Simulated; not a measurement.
Reactions of `[O]=[Nb]([OH])([F])[Cl]`.

Isolated molecules relaxed with PBE0-D4/def2-TZVP; ΔE leaves out vibrations. CCSD(T)/CBS is the MP2 limit (def2-TZVPP, def2-QZVPP) plus CCSD(T) − MP2 in def2-TZVPP, frozen cores. This one scheme is used for every species. def2 core potentials past Kr. For Ge, Nb outer-core shells are correlated without core-valence functions, which leaves a few kJ/mol of doubt a bond. Scalar relativity is left out up to krypton. Each species was taken in one conformer, which may not be the lowest.

```json
{"reaction": "`[O]=[Nb]([OH])([F])[Cl]` + H–F → `[O]=[Nb]([F])([F])[Cl]` + H₂O", "CCSD/CBS(def2) (kJ/mol)": "-21"}
{"reaction": "`[O]=[Nb]([OH])([F])[Cl]` + CH₄ → `[CH3][Nb](=[O])([OH])[F]` + HCl", "CCSD/CBS(def2) (kJ/mol)": "170"}
{"reaction": "`[O]=[Nb]([OH])([F])[Cl]` + NH₃ → `[NH2][Nb](=[O])([OH])[Cl]` + H–F", "CCSD/CBS(def2) (kJ/mol)": "77"}
{"reaction": "`[O]=[Nb]([OH])([F])[Cl]` + NH₃ → `[NH2][Nb](=[O])([OH])[F]` + HCl", "CCSD/CBS(def2) (kJ/mol)": "67"}
{"reaction": "`[O]=[Nb]([OH])([F])[Cl]` + HCl → `[O]=[Nb]([OH])([Cl])[Cl]` + H–F", "CCSD/CBS(def2) (kJ/mol)": "4"}
{"reaction": "`[O]=[Nb]([OH])([F])[Cl]` + `O[SiH2][SiH](S)Cl` → `[O]=[Nb]([F])([Cl])[Cl]` + `O[SiH2][SiH](O)S`", "CCSD/CBS(def2) (kJ/mol)": "-9"}
{"reaction": "`[O]=[Nb]([OH])([F])[Cl]` + `[CH3][GeH]([F])[SiH2]F` → `[CH3][Nb](=[O])([OH])[F]` + `F[SiH2][GeH]([F])[Cl]`", "CCSD/CBS(def2) (kJ/mol)": "85"}
{"reaction": "`[O]=[Nb]([OH])([F])[Cl]` + H₂O → `[O]=[Nb]([OH])([OH])[Cl]` + H–F", "CCSD/CBS(def2) (kJ/mol)": "28"}
{"reaction": "`[O]=[Nb]([OH])([F])[Cl]` + H₂O → `[O]=[Nb]([OH])([OH])[F]` + HCl", "CCSD/CBS(def2) (kJ/mol)": "25"}
{"reaction": "`[O]=[Nb]([OH])([F])[Cl]` + HCl → `[O]=[Nb]([F])([Cl])[Cl]` + H₂O", "CCSD/CBS(def2) (kJ/mol)": "-16"}
```

Give the CCSD(T)/CBS values in the same order. (Best estimate.)

The calculation gave: -20, 172, 76, 69, 0, -10, 88, 27, 28, -18 kJ/mol.

Largest T1 diagnostic: 0.022, for `[O]=[Nb]([OH])([OH])[F]`.

Wall-clock times of runs on species here (2 to 9 atoms): CCSD(T)/def2-QZVPP single point (5 runs), 0.75 to 10 s each on 2 threads; PBE0-D4/def2-TZVP vibrational analysis (14 runs), 0.8 s to 3.2 min each on 2 to 4 threads, plus one NVIDIA H100 GPU for one of the runs. They ran on various AMD EPYC and Intel Xeon processors (where recorded). Some hosts and some GPUs were shared, so the times are rough. The program was a development build.
